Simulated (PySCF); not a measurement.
C5H8OS2.
Cartesian coordinates in Å at the GFN2-xTB level; atoms count from 1:
```
atom  x, y, z in Å
C1    -2.031   -0.282   -0.770
C2    -2.434    0.959   -0.002
S3    -1.042    2.138    0.205
S4     0.178    1.124    1.488
C5     1.287    0.328    0.403
C6     2.225   -0.534    0.810
C7     3.136   -1.171   -0.124
O8     3.992   -1.965    0.176
H9    -1.280   -0.850   -0.223
H10   -1.629   -0.015   -1.745
H11   -2.900   -0.919   -0.916
H12   -3.183    1.537   -0.540
H13   -2.807    0.719    0.993
H14    1.166    0.595   -0.638
H15    2.333   -0.789    1.854
H16    2.981   -0.867   -1.180
```

Level of theory: TDDFT CAM-B3LYP/def2-SVPD, vertical, gas phase, core orbitals frozen in the response (PySCF 2.14.0, density-fitted response routines).

Ground-to-excited transition dipoles (e·a0, same axes as the geometry; the sign carries no meaning), for the states with f of 0.002 or more among the lowest 8:

```
state  E (eV)      μx      μy      μz
   S3   5.002  -0.617   0.437  -0.103
   S4   5.015   1.589  -1.081  -0.324
   S5   5.497   0.244  -0.201  -0.035
   S6   6.529   0.008   0.017   0.113
   S7   6.556   0.057   0.112  -0.069
   S8   6.807  -0.178  -0.023   0.003
```

Work out the oscillator strengths.

f = (2/3) ΔE |μ|² with ΔE in hartree (27.2114 eV).

```tsv
state	|μ|² (au)	|μ| (D)	f
S3	0.582	1.94	0.071
S4	3.799	4.95	0.467
S5	0.101	0.81	0.014
S6	0.013	0.29	0.002
S7	0.021	0.37	0.003
S8	0.032	0.46	0.005
```

What angle do the transition dipoles of S3 and S4 make?

|cos θ| = |μa·μb| / (|μa| |μb|) = 0.95, so θ ≈ 17° (taken between 0 and 90°, since the signs are arbitrary).

How is the summed strength of these states shared among x, y and z?

(2/3) Σ ΔE μα² gives 0.371 for x, 0.175 for y and 0.017 for z, 0.562 in all.

What peak molar absorption coefficient would the strongest computed level give as a lone Gaussian band 0.4 eV wide at half height?

ε(max) = 2.175×10⁸ f / FWHM, with the width in cm⁻¹. S4: 2.175×10⁸ × 0.4668 / 3226 ≈ 31000 L mol⁻¹ cm⁻¹.

The run took 2.0 min on one thread, AMD EPYC (x86_64), shared host with 64 logical CPUs at a one-minute load of 61, and the process peaked at 1.1 GiB of memory.

One conformer stands for the species.
